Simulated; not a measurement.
AlMe2(OH) (C₂H₇AlO). Charge 0, multiplicity 1. Geometry PBE-D4/def2-SVP, basis def2-TZVP.

```json
{"run": "A", "HOMO (eV)": "-7.54", "LUMO (eV)": "0.33"}
{"run": "B", "HOMO (eV)": "-8.58", "LUMO (eV)": "0.82"}
{"run": "C", "HOMO (eV)": "-5.93", "LUMO (eV)": "-0.59"}
{"run": "D", "HOMO (eV)": "-7.14", "LUMO (eV)": "-0.13"}
{"run": "E", "HOMO (eV)": "-8.74", "LUMO (eV)": "0.99"}
{"run": "F", "HOMO (eV)": "-7.36", "LUMO (eV)": "0.11"}
```

B3LYP takes the VWN-RPA correlation.

Question: The runs used B3LYP, BHLYP, BLYP, CAM-B3LYP, PBE0, r2SCAN0. Estimate which is which.

Answer: A r2SCAN0 (25 % exact exchange); B BHLYP (50 % exact exchange); C BLYP (0 % exact exchange); D B3LYP (20 % exact exchange); E CAM-B3LYP (range-separated); F PBE0 (25 % exact exchange). Exact exchange lowers occupied and raises empty levels; among semilocal functionals meta-GGAs tend to open the gap a little, and such runs are hard to tell apart. The gap grows from 5.35 eV (BLYP) to 9.73 eV (CAM-B3LYP).

Time and hardware: 6 timed runs behind this (inputs of 11 atoms) took 1.3 to 3.1 s of wall time each (median 1.8 s), on 4 threads of Arm Neoverse V1. Launch command: `dft run in.yaml --threads 4 --pin off --events-out ev --progress --plain --max-ram 3916MiB`. The hosts were shared, and the program was a development build.
